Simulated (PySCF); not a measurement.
**Static response to an electric field**

C4H4F2OS.
Structure used (GFN2-xTB, normal-mode sample at 600 K), in Å, numbered top down from 1:
```
atom  x, y, z in Å
C1    -0.8561   -0.3662    0.8216
C2    -0.6151    0.3413   -0.3288
C3    -1.8146    0.7301   -1.1678
O4    -2.9442    0.8556   -0.6691
S5     0.8454    0.2952   -1.3278
C6     2.0107   -0.4566   -0.1956
F7     1.6491   -1.6109    0.2387
F8     2.1681    0.3088    0.9873
H9    -0.0094   -0.6609    1.4858
H10   -1.8056   -0.3855    1.1499
H11   -1.7102    0.7699   -2.3260
H12    3.0703   -0.3783   -0.6250
```

Level: wB97X-D/def2-SVPD (PySCF), static field, nuclei fixed, core orbitals frozen in the response. The polarisability tensor in these axes (au):

```
x   89.72 -5.79 -2.24
y   -5.79 57.66 -9.64
z   -2.24 -9.64 76.80
```

Problem. Diagonalise the tensor; give its mean and Δα, where Δα² is half the sum of the squared differences of the eigenvalues.

Solution. Principal values 52.60, 80.81 and 90.76 au; mean 74.73 au = 11.07 Å³ = 12.32 × 10⁻⁴⁰ C²·m²/J; Δα = 34.28 au (46 % of the mean).

Problem. What is the dipole moment, and where does it point?

Solution. (2.49, -1.10, -1.11) D, 2.94 D in size, pointing from the negative to the positive side. Measured along this direction, the outermost atoms are O4 at the negative end and H12 at the positive end.

Problem. What would n − 1 = 2πNα be for an ideal gas of these molecules at 500 K and 1 atm, electronic part alone?

Solution. N = p/kT = 1.4678 × 10¹⁹ cm⁻³, so n − 1 = 2π × N × 11.07 × 10⁻²⁴ cm³ = 1021 × 10⁻⁶ at long wavelengths.

Problem. Give the principal axes and the span of the nuclei along them.

Solution. Largest value along (0.99, -0.16, -0.05), where the nuclei span 6.12 Å; middle along (-0.02, -0.38, 0.92), 4.04 Å; least along (0.17, 0.91, 0.38), 2.12 Å. The response follows the extents in order.

Problem. What depolarisation ratio follows for Rayleigh scattering of linearly polarised light, taking the static tensor?

Solution. ρ = 3Δα²/(45ᾱ² + 4Δα²) = 3525.4/(251275 + 4700.6) = 0.0138.

The geometry is no minimum: it is one classical normal-mode sample at 600 K about the GFN2-xTB minimum, 0.74 eV above it at that level.

These values come from a run that also computed excited states. The run took 72 s (grids of density and orbitals included) on one thread, Arm Neoverse N1 (aarch64), shared host with 64 logical CPUs at a one-minute load of 59, and the process peaked at 0.93 GiB of memory.
